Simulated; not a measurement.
Someone proposes this structure and relaxes it. Si(Me)3Cl, multiplicity 3.

```xyz
14

C     -0.7582     1.6225    -0.4057
Si     0.1390     0.1263     0.3952
C      1.6435    -0.4276    -0.6757
C     -1.0570    -1.3489     0.6278
Cl     0.9088     0.6974     2.2057
H     -1.1664     1.3437    -1.3485
H     -1.5908     1.9135     0.2726
H     -0.0653     2.4836    -0.5199
H      2.1768    -1.2458    -0.2656
H      1.3316    -0.7300    -1.7145
H      2.3335     0.4171    -0.8137
H     -1.4499    -1.6683    -0.2415
H     -1.8695    -1.0630     1.3138
H     -0.5761    -2.1206     1.1700
```
Charge 0, spin multiplicity 3.

Calculation: PBE0/def2-TZVP, unrestricted as run.

After 32 energy evaluations the energy has fallen by 74.5 kcal/mol and it ends as separated C3H9Si + Cl (closest contact Cl5···H11 3.6 Å), SMILES C[Si](C)C.[Cl]. Against the intended bonding: No longer counted as bonds: Si2–Cl5 (2.05 → 4.43 Å). The end point (C1): very flat minimum (lowest mode 3 cm⁻¹; its symmetry is not resolved).

Final geometry:
```xyz
14

C     -0.9752     1.5093    -0.6331
Si    -0.1798     0.1240     0.3577
C      1.5271    -0.2796    -0.3193
C     -1.2726    -1.4054     0.3549
Cl     3.1806     0.9362     3.1207
H     -1.1073     1.2066    -1.6785
H     -1.9578     1.7687    -0.2325
H     -0.3575     2.4100    -0.6202
H      2.0086    -1.0700     0.2610
H      1.4537    -0.6223    -1.3583
H      2.1802     0.5958    -0.3005
H     -1.4116    -1.7761    -0.6674
H     -2.2595    -1.1875     0.7695
H     -0.8289    -2.2098     0.9459
```

At this level the state lies 115.1 kcal/mol above the end found at multiplicity 1. At the end point <S²> = 2.01. Which piece holds the spin is not read from the run. Distances between the pieces and their soft modes are only loosely converged. Bonds are judged by distance (1.2 times the sum of covalent radii, 1.32 for bridging hydrogen, 1.5 where pieces are held stiffly; atoms across a flat four-ring of two O, N, S or halogen bridges, and doubly bridged s-block atoms, are not joined).
